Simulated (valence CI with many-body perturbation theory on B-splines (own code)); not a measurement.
## Fr21+ in brief

Level of theory: valence CI with perturbative core correlation (CI+MBPT): six valence electrons over a frozen Dirac-Fock core [Kr] 4d10 4f14, a basis of 9 s, 9 p, 8 d, 6 f, 3 g, 1 h functions for each j, with the one-electron correlation potential Σ1 (screened to all orders), the two-electron term Σ2, the three-electron term Σ3, Breit, model QED; selected single and double excitations, second order for the rest, scaled by the run's own slope (own B-spline code, finite nucleus).

No measured levels were compared; by estimate levels hold to about 250 cm⁻¹ or 0.2 % of their energy and the worst to 1 %, as in measured heavy ions of charge 2 to 7; those with d or f electrons hold less well. The list stops below the first excitations out of the core.

Levels are named by their leading jj configuration (3d3/2^4 stands for four electrons in 3d with j = 3/2), which in mixed levels can hold well under half, so a name can repeat and another be missing.

Rates and lifetimes use the calculated energies. Strong lines usually hold to 10 to 20 %, long lifetimes can be off by a factor of two.

Question: What is the ground level?

Answer: (5s^2 5p1/2^2 5p3/2^2) J=2, composition 69 % 5s2 5p4 3P + 30 % 5s2 5p4 1D, g = 1.349.

Question: Name the longest-lived excited levels whose lifetime is computed, and their main decay.

Answer: (5s^2 5p1/2^2 5p3/2^2) J=0 at 38161 cm⁻¹ lives 341 ms, mostly by E2 to (5s^2 5p1/2^2 5p3/2^2) J=2; (5s^2 5p1/2^2 5p3/2 5d5/2) J=4 at 762050 cm⁻¹ lives 305 μs, mostly by M1 to (5s^2 5p1/2^2 5p3/2 5d3/2) J=3; (5s^2 5p1/2 5p3/2^3) J=2 at 369550 cm⁻¹ lives 2.02 μs, mostly by M1 to (5s^2 5p1/2^2 5p3/2^2) J=2.

Question: Where does the other parity begin?

Answer: At (5s^2 5p1/2^2 5p3/2 5d3/2) J=2, 692170 cm⁻¹.

Question: What is the ionisation energy?

Answer: 571.24 eV; NIST lists 590 ± 30 eV (theoretical).

Question: Among levels below 769750 cm⁻¹, which E1 lines absorb most strongly from the ground level?

Answer: to (5s^2 5p1/2^2 5p3/2 5d5/2) J=2 at 13.29 nm, f = 0.0199; to (5s^2 5p1/2^2 5p3/2 5d3/2) J=2 at 14.45 nm, f = 0.0145; to (5s^2 5p1/2^2 5p3/2 5d3/2) J=1 at 14.25 nm, f = 0.0112.

Question: How well does LS coupling describe the low levels?

Answer: Among the lowest 11 levels the leading LS term, summed over configurations, holds 56 % on average. For single configurations the figures are 53 % in LS and 94 % in jj coupling. Terms mix most in the J = 3 level at 707600 cm⁻¹, where the leading one holds 28 %.

Question: What are the static dipole polarisabilities of the lowest levels?

Answer: (5s^2 5p1/2^2 5p3/2^2) J=2 0.287 (tensor 0.0013); (5s^2 5p1/2^2 5p3/2^2) J=0 0.287 bohr³, of which the core gives 0.0476.

Run time: the run behind this needed 7.4 min of wall time on one thread of Intel Xeon at 2.3 GHz. The host was shared with other jobs, which can slow a run.
